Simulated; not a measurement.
Neutral fermium, configuration [Rn] 5f11.5 7s2 7p0.5 (fractional occupations, a model configuration).

Method: scalar-relativistic Kohn-Sham, BLYP, spin-polarised, spherical densities, point nucleus; open shells are filled with parallel spins first (spin-orbit coupling, left out, can overturn this in heavy ions); computed with a radial shooting solver on a logarithmic mesh with Libxc functionals.

Energy parts (eV):
total: -945187.47
kinetic: 1161750.20
electron-nucleus: -2438918.56
Hartree: 347004.75
exchange-correlation: -15023.87

Orbitals (lengths in bohr, moments of r in powers of bohr):
orbital	occ.	eigenvalue (eV)	<r^2>	<r>
1s up	1	-143009.0	0.0002038	0.01196
1s down	1	-143009.0	0.0002038	0.01196
2s up	1	-27635.18	0.003013	0.05020
2s down	1	-27635.16	0.003013	0.05020
2p up	3	-22150.13	0.002844	0.04811
2p down	3	-22150.12	0.002844	0.04811
3s up	1	-7159.229	0.01936	0.1299
3s down	1	-7158.869	0.01936	0.1299
3p up	3	-5667.612	0.02161	0.1364
3p down	3	-5667.227	0.02161	0.1364
3d up	5	-4550.591	0.01814	0.1247
3d down	5	-4550.286	0.01814	0.1246
4s up	1	-1910.987	0.08781	0.2790
4s down	1	-1910.754	0.08782	0.2790
4p up	3	-1426.301	0.1054	0.3048
4p down	3	-1426.109	0.1054	0.3048
4d up	5	-1000.815	0.1140	0.3149
4d down	5	-1000.599	0.1139	0.3149
4f up	7	-570.5112	0.1078	0.3047
4f down	7	-570.1670	0.1078	0.3047
5s up	1	-441.8620	0.3581	0.5660
5s down	1	-440.7912	0.3575	0.5656
5p up	3	-286.6708	0.4644	0.6433
5p down	3	-285.3106	0.4636	0.6427
5d up	5	-141.0373	0.6264	0.7428
5d down	5	-139.4853	0.6259	0.7423
6s up	1	-63.9374	1.726	1.243
6s down	1	-62.6493	1.740	1.247
6p up	3	-28.0689	2.843	1.586
6p down	3	-27.1984	2.889	1.598
5f up	7	-9.0470	1.469	1.091
5f down	4.5	-7.6039	1.523	1.106
7s up	1	-5.2111	14.79	3.607
7s down	1	-4.9962	14.96	3.625
7p up	0.5	-1.3703	39.48	5.830
7p down	0	-1.2080	41.81	5.989

The highest occupied level is 7p up at -1.370 eV. The density falls to 0.001 e/bohr^3 at r = 5.15 bohr.

Run time: the run behind this took 0.57 s (wall time) on one thread (processor not recorded).
